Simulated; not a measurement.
C₄H₇CuN₂Se⁺, that is Cu(IH)(SeMe) with one electron fewer. Total charge 1; doublet. Geometry PBE0-D4/def2-SVP, that of the neutral singlet; atoms count from 1.

```xyz
15

Cu    0.8091    0.9767   -0.2069
C    -0.7408    0.1885    0.5790
N    -1.9965    0.1165    0.0827
C    -2.8674   -0.5395    0.9240
C    -2.1329   -0.9030    2.0081
N    -0.8557   -0.4482    1.7663
H    -2.2425    0.5134   -0.8150
H    -3.9173   -0.6935    0.6930
H    -2.4147   -1.4371    2.9106
H    -0.0690   -0.5627    2.3923
Se    2.6429    1.9511   -1.1222
C     3.3339    0.4225   -2.1489
H     3.5907   -0.4209   -1.4933
H     4.2477    0.7511   -2.6641
H     2.6124    0.0851   -2.9056
```

(1) Estimate the Mulliken populations from the PBE0/def2-TZVP orbitals of the program.

(2) Where does the spin sit?

(3) And the Mayer bond orders between bonded heavy atoms (over 0.3)?

## Answers

(1) 
```csv
atom,charge (e),spin (α − β),d electrons
Cu1,-0.06,0.06,9.79
C2,0.19,-0.01,–
N3,-0.20,0.00,–
C4,-0.06,0.00,–
C5,-0.06,0.00,–
N6,-0.20,0.00,–
H7,0.27,0.00,–
H8,0.20,0.00,–
H9,0.20,0.00,–
H10,0.27,0.00,–
Se11,0.28,0.95,–
C12,-0.40,-0.04,–
H13,0.19,0.02,–
H14,0.19,0.00,–
H15,0.19,0.02,–
```
Mulliken values and Mayer orders depend strongly on the basis.

(2) Summed by element: Cu 0.06, C -0.05, N 0.00, H 0.04, Se 0.95, of 1 unpaired in all. Largest on single atoms: Se11 0.95, Cu1 0.06, C12 -0.04.

(3) Cu1–C2 0.82 (1.91 Å); Cu1–Se11 0.95 (2.27 Å); C2–N3 1.33 (1.35 Å); C2–N6 1.33 (1.35 Å); N3–C4 1.16 (1.38 Å); C4–C5 1.69 (1.36 Å); C5–N6 1.16 (1.38 Å); Se11–C12 0.97 (1.97 Å).
